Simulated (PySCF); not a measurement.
Run record for `CC(C)=CC(F)(F)F`: B97-2/pcSseg-1, IEF-PCM water, TDA, 6 singlets.

Method: TDA B97-2/pcSseg-1, vertical, IEF-PCM water (non-equilibrium linear response), core orbitals frozen in the response (PySCF 2.14.0, density-fitted response routines). Geometry: GFN2-xTB. The input is one job of a driver script: a line of settings, then coordinates in Å.

Command:
```bash
OMP_NUM_THREADS=1 python probes_run.py task.json out
```

Input:
```
{"job": {"kind": "uv", "xc": "B97-2", "basis": "pcSseg-1", "solvent": "water", "nstates": 6, "ntriplets": 0, "tda": true}, "charge": 0, "multiplicity": 1}
C     -1.259775    -1.477534    -0.291000
C     -0.372653    -0.301181    -0.040594
C     -1.044579     0.883974     0.571016
C      0.922454    -0.349063    -0.344229
C      1.882649     0.771160    -0.127654
F      3.133048     0.419103    -0.461819
F      1.943390     1.190798     1.153410
F      1.598948     1.874146    -0.854647
H     -0.696896    -2.332022    -0.654564
H     -2.017800    -1.217231    -1.028627
H     -1.775194    -1.754662     0.627018
H     -1.306586     0.654579     1.603584
H     -0.418242     1.769483     0.566222
H     -1.967687     1.103421     0.037840
H      1.374511    -1.226982    -0.777869
```

Problem. Predict the output.

Solution. 
```
coarse grid: 13032 points
cycle   1  E = -493.8699581713  dE =  1.077e+00  |g| = 9.428e-01  |ddm| = 3.381e+00
cycle   2  E = -493.7325759636  dE =  1.374e-01  |g| = 1.363e+00  |ddm| = 1.168e+00
cycle   3  E = -494.0210389453  dE = -2.885e-01  |g| = 9.767e-02  |ddm| = 7.114e-01
cycle   4  E = -494.0227807320  dE = -1.742e-03  |g| = 4.703e-02  |ddm| = 1.010e-01
cycle   5  E = -494.0232537179  dE = -4.730e-04  |g| = 1.437e-02  |ddm| = 3.880e-02
cycle   6  E = -494.0233043825  dE = -5.066e-05  |g| = 2.116e-03  |ddm| = 1.282e-02
cycle   7  E = -494.0233054300  dE = -1.047e-06  |g| = 3.373e-04  |ddm| = 2.042e-03
final grid: 128456 points
cycle   8  E = -494.0755101838  dE = -7.623e-05  |g| = 1.112e-02  |ddm| = 3.850e-02
cycle   9  E = -494.0754982320  dE =  1.195e-05  |g| = 1.431e-02  |ddm| = 1.267e-02
cycle  10  E = -494.0755257387  dE = -2.751e-05  |g| = 9.962e-04  |ddm| = 7.697e-03
cycle  11  E = -494.0755259385  dE = -1.998e-07  |g| = 2.541e-04  |ddm| = 8.820e-04
cycle  12  E = -494.0755259483  dE = -9.785e-09  |g| = 1.556e-04  |ddm| = 2.868e-04
cycle  13  E = -494.0755259543  dE = -5.940e-09  |g| = 8.242e-06  |ddm| = 1.191e-04
cycle  14  E = -494.0755259543  dE = -1.080e-11  |g| = 4.039e-06  |ddm| = 1.006e-05
converged SCF energy = -494.0755259543

Static polarisability (au): isotropic 71.047, principal 51.458 68.372 93.311

Singlet excitations
state   eV       nm        f      main configurations
  1   7.3548    168.6   0.72743   H->L 0.93
  2   7.8123    158.7   0.00082   H-1->L 0.97
  3   8.0715    153.6   0.00242   H->L+1 0.96
  4   8.4491    146.7   0.00561   H-2->L 0.91
  5   8.7830    141.2   0.00655   H-3->L 0.65, H->L+2 0.26
  6   8.8409    140.2   0.02986   H->L+2 0.70, H-3->L 0.26
```

The SCF starts on a coarse grid where the log names one; the energy can jump when the final grid takes over, and dE then counts from the start density on the new grid. H and L stand for HOMO and LUMO; the number after each pair is its weight.

Problem. Give S1 in cm⁻¹ and kJ/mol.

Solution. 7.3548 eV × 8065.54 = 59320 cm⁻¹; × 96.485 = 709.6 kJ/mol.

Problem. Give the mean polarisability as a volume in Å³, and the ratio of the largest to the smallest principal value.

Solution. 71.047 au × 0.148185 = 10.53 Å³; 93.311/51.458 = 1.81.

In short: SCF converged in 14 cycles with 171 basis and 884 fitting functions; HOMO -7.44 eV, LUMO -0.35 eV; lowest singlet 7.35 eV; mean polarisability 71.0 au.

The species at its GFN2-xTB geometry.

On an Arm Neoverse V1 with one thread, shared host, this took 19 s of wall time.

The values belong to the conformer `[CH3:1][C:2]([CH3:3])=[CH:4][C:5]([F:6])([F:7])[F:8]`: C2–C4–C5–F6 177°.
